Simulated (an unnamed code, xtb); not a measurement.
One start, two levels: ZrHCl3, start shape: square planar, trans Cl/Cl, Cl/H.

```xyz
5

Zr     0.1307    -0.0237    -0.0360
Cl    -0.0110     1.9514    -1.8490
Cl    -2.4187     0.4388     0.6671
Cl     0.2724    -1.9989     1.7769
H      2.0266    -0.3677    -0.5590
```
Charge 0, spin multiplicity 1.

With GFN2-xTB in xtb 6.7.1 the first stationary point (saddle of order 2, 275i, 32i cm⁻¹; C2v, square planar, trans Cl/Cl, Cl/H, probably held by the symmetry of the start) lies 1.58 eV below the start; after following the imaginary mode down by a further 1.30 eV, the intended bonds are there, in a shape that is four-coordinate with largest angles of 117° and 117°; point group C3v.

**Question.** What does PBE-D3(BJ)/def2-TZVP with def2 ECPs, restricted (unnamed code) give from the same start?

**Answer.** The same connectivity: the first stationary point (saddle of order 2, 695i, 73i cm⁻¹; C2v, four-coordinate with largest angles of 180° and 165°, trans Cl/Cl, Cl/H, probably held by the symmetry of the start) lies 1.59 eV below the start; after following the imaginary mode down by a further 2.24 eV, the intended bonds are there, in a shape that is tetrahedral; point group C3v.
Bond lengths (Å): Zr1–Cl2 2.327, Zr1–Cl3 2.327, Zr1–Cl4 2.327, Zr1–H5 1.838; angles (°): Cl2–Zr1–Cl3 113.5, Cl2–Zr1–Cl4 113.5, Cl2–Zr1–H5 105.1, Cl3–Zr1–Cl4 113.5, Cl3–Zr1–H5 105.0, Cl4–Zr1–H5 105.1.  Bonds are judged by distance (1.2 times the sum of covalent radii, 1.32 for bridging hydrogen, 1.5 where pieces are held stiffly; atoms across a flat four-ring of two O, N, S or halogen bridges, and doubly bridged s-block atoms, are not joined).
